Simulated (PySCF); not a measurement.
Lowest singlet excitation (eV) of eight silicon and germanium compounds: TDDFT-PBE beside TDDFT-B3LYP, computed with PySCF for isolated molecules in the bases named; differences from unrounded values. The eight are the first of their class met in an unordered collection, after screening for sound electronic states; none was chosen by its value. Each molecule has one DFT geometry for both levels.

```tsv
molecule	basis	TDDFT-B3LYP	TDDFT-PBE	difference
C₃H₈OSi, SMILES C=CO[SiH2]C	def2-SVPD	6.12	5.53	-0.59
C3H8OSi, SMILES [SiH3][C@@H]1C[C@@H]1O	def2-SVPD	6.62	6.09	-0.52
C₂H₄F₂OSi, SMILES FC1(OC[SiH2]1)F	def2-SVPD	6.53	5.78	-0.76
C₃H₈OSi₂, SMILES O[Si@@H]1CC=C[SiH2]1	def2-SVPD	5.29	4.73	-0.56
C3H4O2Si, SMILES C1C(=O)[SiH2]C1=O	def2-SVPD	2.45	2.02	-0.43
Si(Cl)(H)2(NHMe) (CH₆ClNSi), SMILES CN[SiH2]Cl	def2-SVPD	6.07	5.61	-0.46
C₂H₃ClF₂Si, SMILES F/C=C\[Si@H](F)Cl	def2-SVPD	6.50	5.76	-0.75
C2H9NSi2, SMILES [SiH3]N1C[SiH2]C1	def2-SVPD	4.94	4.28	-0.66
```

TDDFT-PBE lies below TDDFT-B3LYP in 8 and above it in 0 of the eight; the mean signed difference is -0.59 and the largest -0.76 eV.
